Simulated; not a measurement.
Input: A basis named .json is the Basis Set Exchange file of that set.

Input:
```yaml
crystal:
  periodic: [false, false, false]
  atoms:
    - {symbol: C, position_ang: [-1.11056998, 0.02553653, -0.04779558]}
    - {symbol: Si, position_ang: [0.64940984, -0.11713465, 0.02966460]}
    - {symbol: H, position_ang: [-1.69010245, 0.94834355, -0.08800704]}
    - {symbol: H, position_ang: [-1.74251990, -0.86510146, -0.05979506]}
    - {symbol: H, position_ang: [1.00430453, 1.40342380, 0.01927110]}
basis:
  gaussian:
    orbitals: aug-cc-pV_Q+d_Z.json
    fitting: {mean_field: def2-universal-jkfit, correlation: aug-cc-pVQZ-RIFIT.json}
total_charge: -1
magnetization: {spin_polarized: false}
correlation: {method: mp2, electrons: outside_noble_gas}
```

Q: Predict the final energy.

A: -328.83623 Eh (RI-MP2/aug-cc-pV(Q+d)Z). The basis has 307 functions.
